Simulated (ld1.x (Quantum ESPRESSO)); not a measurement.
What the settings do to the TM semilocal potential of Am (Z = 95)

Base potential:

```json
{
 "Element": "americium (Am)",
 "Generator": "ld1.x (Quantum ESPRESSO) 7.5",
 "Type": "norm-conserving Troullier–Martins (semilocal form)",
 "Functional": "LDA (PZ)",
 "Relativity": "scalar-relativistic",
 "Frozen core": "[Xe] 4f14 5d10",
 "Valence charge": "17",
 "Reference configuration": "5f7 6s2 6p6 6d1 7s1 7p0",
 "Partial waves": "6p (bound): rc 2.30 bohr; 6d (bound): rc 3.45 bohr; 5f (bound): rc 1.50 bohr; 6s (bound): rc 2.25 bohr",
 "Local potential": "the s channel",
 "Core correction": "a·sin(br)/r model core, default radius (core density twice the valence density)"
}
```

Occupied shells without a wave of their own: 7s. They enter only through the test configuration that unscreens the potential, and ld1.x also counts them in the model core charge.

Cutoffs, loose and tight: the cutoffs (Ry, on a coarse ladder) from which the occupation-weighted sum of valence levels, in a spherical-Bessel basis at the reference potential, stays within 10 and 1 mRy of its value at 400 Ry. They do not see the model core or the augmentation charge, which bear on the density cutoff. Test errors are all-electron minus pseudo excitation energies from the reference, over the configurations 5f7 6s2 6p6 6d0 7s2 7p0; 5f7 6s2 6p6 6d0 7s1 7p0; 5f7 6s2 6p6 6d0 7s0 7p0; 5f6 6s2 6p6 6d1 7s1 7p0; 5f8 6s2 6p6 6d0 7s0 7p0; 5f7 6s2 6p6 6d0 7s0 7p2; 5f7 6s2 6p6 6d0 7s1.5 7p0 (two spin-polarised tests are not counted in the largest error). A dash means not determined; rows that change the core or the reference have their own tests. The largest error is taken over the tests solved by every variant that gives reliable tests at all: 5f6 6s2 6p6 6d1 7s1 7p0; 5f7 6s2 6p6 6d0 7s0 7p0; 5f7 6s2 6p6 6d0 7s1 7p0; 5f8 6s2 6p6 6d0 7s0 7p0.

With those shells counted twice in exchange and correlation these files are broken, and their errors move erratically; no question is asked of them.

Cutoffs are not given where the Bessel-basis levels miss the radial ones by over 6 mRy, ghosts where they miss by over 20 mRy; a channel whose overlap is not positive is not tested.

A semilocal file is local in each channel, so a ghost entry of none says nothing of the separable form that plane-wave codes build from it.

| change | outcome | cutoff, loose | cutoff, tight | bound ghosts | largest test error (meV) |
| --- | --- | --- | --- | --- | --- |
| base | generated, misses its reference levels by 1.49 eV | 120 Ry | 140 Ry | none | -2779 |
| all radii but the core radius scaled by about 0.81 (s 1.82, p 1.86, d 2.80, f 1.22 bohr) | generated, misses its reference levels by 0.27 eV | 160 Ry | 160 Ry | none | -863 |
| all radii but the core radius scaled by about 0.89 (s 2.00, p 2.04, d 3.08, f 1.34 bohr) | generated, misses its reference levels by 0.63 eV | 140 Ry | 160 Ry | none | -1509 |
| all radii but the core radius scaled by about 1.10 (s 2.48, p 2.52, d 3.80, f 1.64 bohr) | generated, misses its reference levels by 2.82 eV | – | – | not determined | +7210 |
| all radii but the core radius scaled by about 1.22 (s 2.74, p 2.80, d 4.22, f 1.84 bohr) | generated, misses its reference levels by 2.60 eV | – | – | not determined | +3392 |
| all radii but the core radius scaled by about 1.38 (s 3.10, p 3.18, d 4.76, f 2.06 bohr) | failed: the pseudo-atom did not reach self-consistency | – | – | – | – |

Reading the sweep of the scale of all radii but the core radius (base = 1) (base included, trends over the rows without a ghost): The generation fails at 1.38.

Timing: 6 timed runs behind this (1 unconverged or failed) lasted 2.1 to 4.3 s of wall time each (median 3.4 s), on one thread (processor not recorded).
